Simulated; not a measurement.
Reaction (cleavage of the Ge–Si bond): `C[SiH2][GeH3]` + `C1=CN1` → `[GeH3][N]1C=C1` + `C[SiH3]`

Computed with an electronic-structure code on PBE0-D4/def2-TZVP structures; ΔE is electronic, products minus reactants. CCSD(T)/CBS adds triple-zeta CCSD(T) − MP2 to the extrapolated MP2 energy (def2 sets, frozen cores). This one scheme is used for every species. DFT in def2-TZVPP. For Ge outer-core shells are correlated without core-valence functions, which leaves a few kJ/mol of doubt a bond. Scalar relativity is left out up to krypton.

(1) Is it downhill or uphill in electronic energy at CCSD(T)/CBS, and by how much? (Estimate.)

(2) What do these levels give: ωB97X-V, r2SCAN, r2SCANh, MP2/def2-SVP, MP2/def2-QZVPP, MP2/CBS(def2)? (Estimate.)

Largest T1 diagnostic among the species: 0.013.

Results:

(1) The calculation gave: Uphill: ΔE = +0.32 eV.

(2) Computed: ωB97X-V 0.33, r2SCAN 0.36, r2SCANh 0.37, MP2/def2-SVP 0.24, MP2/def2-QZVPP 0.24, MP2/CBS(def2) 0.25 eV.

Leaving LDA and LC-ωPBE aside and taking each functional with its dispersion term where it has one, the values, not all of them listed here, spread over 0.15 eV, from BLYP-D4 to PBE0-D4. At CCSD(T), def2-SVP lies −0.03 eV from the extrapolated value and def2-TZVPP −0.02 eV.

Wall times of runs on species here (6 to 11 atoms): BLYP-D4/def2-TZVPP single point (4 runs), 0.65 to 2.3 s each; CCSD(T)/def2-SVP single point (4 runs), 0.35 to 6 s each; PBE0-D4/def2-TZVP relaxation (4 runs), 2.9 to 22 s each; PBE0-D4/def2-TZVP vibrational analysis (4 runs), 18 s to 2.4 min each. They ran on 2 to 4 threads of Arm Neoverse V2. The hosts were shared, and the program was a development build.
